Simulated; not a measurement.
Results of a calculation; reference values are marked as such.
Fr12+, 75 electrons, occupied as [Xe] 4f14 5d7. Level of theory: Dirac Kohn-Sham, PBE, spin-unpolarised, spherical densities, finite nucleus; open shells fill j = l - 1/2 first; Fermi nuclear charge, rms radius 5.6951 fm (a radial shooting solver on a logarithmic mesh with Libxc functionals).

Normalised radial functions P(r) = r R(r) (large component), r in bohr:

r          4f7/2    5s1/2    5d5/2
0.001717  0.0000   0.1709   0.0001
0.001967  0.0000   0.1847   0.0001
0.002254  0.0000   0.1987   0.0001
0.002582  0.0000   0.2127   0.0002
0.002958  0.0000   0.2262   0.0003
0.003389  0.0000   0.2388   0.0004
0.003883  0.0000   0.2500   0.0005
0.004449  0.0000   0.2590   0.0008
0.005097  0.0000   0.2648   0.0012
0.005839  0.0000   0.2666   0.0017
0.00669   0.0000   0.2630   0.0025
0.007665  0.0001   0.2529   0.0036
0.008781  0.0001   0.2348   0.0051
0.01006   0.0002   0.2074   0.0074
0.01153   0.0004   0.1695   0.0106
0.01321   0.0006   0.1205   0.0150
0.01513   0.0011   0.0601   0.0212
0.01733   0.0017  -0.0108   0.0297
0.01986   0.0028  -0.0901   0.0412
0.02275   0.0045  -0.1738   0.0566
0.02607   0.0073  -0.2561   0.0769
0.02986   0.0115  -0.3289   0.1030
0.03421   0.0182  -0.3823   0.1359
0.0392    0.0282  -0.4053   0.1761
0.04491   0.0434  -0.3870   0.2234
0.05145   0.0658  -0.3195   0.2767
0.05895   0.0981  -0.2001   0.3329
0.06753   0.1439  -0.0349   0.3871
0.07737   0.2071   0.1588   0.4317
0.08864   0.2918   0.3515   0.4569
0.1016    0.4016   0.5042   0.4511
0.1164    0.5387   0.5746   0.4032
0.1333    0.7025   0.5279   0.3049
0.1527    0.8882   0.3501   0.1548
0.175     1.0861   0.0598  -0.0381
0.2005    1.2808  -0.2875  -0.2525
0.2297    1.4529  -0.6059  -0.4549
0.2631    1.5808  -0.7996  -0.6047
0.3015    1.6450  -0.7925  -0.6619
0.3454    1.6325  -0.5567  -0.5984
0.3957    1.5411  -0.1286  -0.4072
0.4533    1.3801   0.3979  -0.1074
0.5194    1.1684   0.8994   0.2571
0.595     0.9314   1.2618   0.6264
0.6817    0.6957   1.4165   0.9376
0.781     0.4836   1.3569   1.1382
0.8948    0.3101   1.1340   1.1998
1.025     0.1816   0.8324   1.1251
1.175     0.0959   0.5357   0.9459
1.346     0.0451   0.3001   0.7129
1.542     0.0185   0.1448   0.4793
1.766     0.0065   0.0593   0.2845
2.024     0.0019   0.0201   0.1465
2.318     0.0005   0.0055   0.0642
2.656     0.0001   0.0012   0.0234
3.043     0.0000   0.0002   0.0069

4f7/2: eigenvalue -434.89 eV, 0 radial nodes, <r> = 0.398 bohr, 90 % of the charge inside 0.621 bohr. 5s1/2: eigenvalue -409.32 eV, 4 radial nodes at r = 0.0170, 0.0693, 0.179, 0.410 bohr, <r> = 0.739 bohr, 90 % of the charge inside 1.04 bohr. 5d5/2: eigenvalue -235.19 eV, 2 radial nodes at r = 0.171, 0.473 bohr, <r> = 0.961 bohr, 90 % of the charge inside 1.38 bohr.

The run behind this needed 0.17 s on one thread (processor not recorded).
